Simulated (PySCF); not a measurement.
Species: C4H2Cl2P2.
Bonds: Cl1–C2, C2–C3 (aromatic), C3–C4 (aromatic), C4–P5 (aromatic), P5–C6 (aromatic), C6–Cl7, C6–P8 (aromatic), C2–P8 (aromatic). Hydrogens: H9 on C3; H10 on C4.

The calculation used TDDFT CAM-B3LYP/def2-SVPD, vertical, gas phase, core orbitals frozen in the response (PySCF 2.14.0, density-fitted response routines). Geometry: GFN2-xTB; no solvent, vibrations or thermal averaging.

```json
{"state": "S1", "E (eV)": "3.89", "E (hartree)": "0.1430", "f": "0.0067", "symmetry": "A′", "main configurations (H = HOMO, L = LUMO)": "H→L (32%), H→L+1 (29%), H-1→L (29%)"}
{"state": "S2", "E (eV)": "4.39", "E (hartree)": "0.1612", "f": "0.041", "symmetry": "A′", "main configurations (H = HOMO, L = LUMO)": "H→L (47%), H-1→L (24%), H→L+1 (17%)"}
{"state": "S3", "E (eV)": "4.52", "E (hartree)": "0.1662", "f": "0.017", "symmetry": "A″", "main configurations (H = HOMO, L = LUMO)": "H-2→L (96%)"}
{"state": "S4", "E (eV)": "4.70", "E (hartree)": "0.1727", "f": "0.0024", "symmetry": "A″", "main configurations (H = HOMO, L = LUMO)": "H-2→L+1 (97%)"}
{"state": "S5", "E (eV)": "4.91", "E (hartree)": "0.1803", "f": "0.240", "symmetry": "A′", "main configurations (H = HOMO, L = LUMO)": "H-1→L+1 (44%), H→L+1 (23%), H-1→L (19%)"}
{"state": "S6", "E (eV)": "5.01", "E (hartree)": "0.1841", "f": "0.358", "symmetry": "A′", "main configurations (H = HOMO, L = LUMO)": "H-1→L+1 (32%), H-1→L (26%), H→L+1 (26%)"}
{"state": "S7", "E (eV)": "5.45", "E (hartree)": "0.2002", "f": "0.0008", "symmetry": "–", "main configurations (H = HOMO, L = LUMO)": "H-4→L (66%), H-3→L (29%)"}
{"state": "S8", "E (eV)": "5.73", "E (hartree)": "0.2105", "f": "0.0078", "symmetry": "A″", "main configurations (H = HOMO, L = LUMO)": "H-4→L+1 (78%), H-3→L (9%)"}
```

Triplets (Tamm–Dancoff): T1 2.63 eV, H→L (58%), H-1→L (14%), H-1→L+1 (13%); T2 3.33 eV, H-1→L (48%), H→L+1 (30%), H-1→L+1 (11%); T3 3.35 eV, H→L+1 (39%), H-1→L+1 (30%), H→L (29%).

The lowest singlet comes at 319 nm (376 kJ/mol) in the ultraviolet; it is weak; its leading configuration is HOMO→LUMO (32%). The most intense listed level is S6 at 5.01 eV (248 nm, f = 0.358), 1.12 eV above S1. Löwdin shares by element: HOMO carbon 30% or more, phosphorus 23% or more, chlorine 18% or more (atoms not listed hold the other 29%); LUMO phosphorus 40%, carbon 36% or more (atoms not listed hold the other 24%). The oscillator strengths of these states sum to 0.674; summed over the whole spectrum of an exact calculation they would give the number of electrons, 90 (Thomas–Reiche–Kuhn). Orbital energies (eV): HOMO-3 -10.42, HOMO-2 -9.47, HOMO-1 -8.83, HOMO -8.51, LUMO -1.61, LUMO+1 -1.30, LUMO+2 0.81. Of the 8 states listed, 4 reach f = 0.01 and none stays under 0.0005. Symmetry labels in Cs follow from the direction of the transition dipole and are given only for states with f of 0.002 or more. The window holds the lowest 8 singlets.

The TDDFT CAM-B3LYP/def2-SVPD run behind this (10 atoms in its input) took 1.8 min (wall time) on one thread (processor not recorded).
